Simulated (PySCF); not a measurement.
Input file for PySCF: U-HF/6-31G* on BH5O (SMILES B.O), a point of a bond scan (R = 1.319 Å).

```python
from pyscf import gto, scf, dft, mp
from pyscf.data.elements import chemcore

mol = gto.M(
    atom='''
    B     0.87513279    0.07069672    0.37828373
    H     1.29308897   -1.18049403    0.38270878
    H     1.39181257    0.79226646   -0.43629301
    H     0.66168382    0.56389214    1.45036929
    O    -0.73148871   -0.11392393   -0.23247977
    H    -0.68942515   -0.48883268   -1.12209752
    H    -1.14291849    0.75733131   -0.30586579
    ''',
    basis='6-31g*',
    cart=True,
    charge=0, spin=0, verbose=3, max_memory=1800)
mf = scf.UHF(mol)
mf.conv_tol = 1e-8
mf.max_cycle = 100
mf.init_guess_breaksym = True
mf.kernel()
if not mf.converged:
    mf = mf.newton().run(mf.mo_coeff, mf.mo_occ)
for _ in range(4):
    mo, _, stable, _ = mf.stability(return_status=True)
    if stable:
        break
    mf.kernel(mf.make_rdm1(mo, mf.mo_occ))
```

The log:

```
converged SCF energy = -102.409063529538  <S^2> = 1.3191404e-10  2S+1 = 1
<class 'pyscf.scf.uhf.UHF'> wavefunction is stable in the internal stability analysis
```

Self-consistency was reached.

Cost: around 0.5 core-seconds (rough).
